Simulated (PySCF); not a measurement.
Intended: F4Te, charge +1, doublet, at a GFN2-xTB geometry (a state made from the parent by changing its charge; the spin is typed, not shown lowest) (core potentials on Te), PBE0/def2-SVP run with PySCF.

PySCF was given this input:
```python
from pyscf import gto, scf, dft

mol = gto.Mole()
mol.atom = '''
Te
F  1 1.984068
F  1 1.856566 2 86.318235
F  1 1.984068 3 86.318235 2 171.249565
F  1 1.856566 3 99.705795 2 85.624783
'''
mol.basis = '6-311g**'
mol.charge = 1
mol.spin = 1
mol.verbose = 3
mol.build()

mf = dft.UKS(mol)
mf.xc = 'pbe0'
mf.kernel()
mf.analyze()
```

The log (banner, timings and long lists left out):

```
Traceback (most recent call last):
  File "site-packages/pyscf/gto/basis/__init__.py", line 718, in load
  File "site-packages/pyscf/gto/basis/parse_nwchem.py", line 102, in load
pyscf.lib.exceptions.BasisNotFoundError: Basis set not found for Te

During handling of the above exception, another exception occurred:

Traceback (most recent call last):
  File "site-packages/pyscf/gto/basis/__init__.py", line 737, in load
  File "site-packages/basis_set_exchange/api.py", line 246, in get_basis
KeyError: 'Element te (Z=52) not found in basis 6-311g** version 0'

During handling of the above exception, another exception occurred:

Traceback (most recent call last):
  File "input.py", line 15, in <module>
  File "site-packages/pyscf/gto/mole.py", line 2563, in build
  File "site-packages/pyscf/gto/mole.py", line 458, in format_basis
  File "site-packages/pyscf/gto/mole.py", line 493, in converter
  File "site-packages/pyscf/gto/mole.py", line 486, in load
  File "site-packages/pyscf/gto/basis/__init__.py", line 740, in load
pyscf.lib.exceptions.BasisNotFoundError: Basis set not found for Te in 6-311g**
```

Q: Find the mistake and give the fix.

A: 6-311G** has no functions for one of the elements. The run stops with an error: `pyscf.lib.exceptions.BasisNotFoundError: Basis set not found for Te in 6-311g**`. Mend: use a set that covers all elements, such as def2-SVP.
```diff
 '''
-mol.basis = '6-311g**'
+mol.basis = 'def2-svp'
+mol.ecp = {'Te': 'def2-svp'}
 mol.charge = 1
```
The mended run converges to -666.23921 Eh.
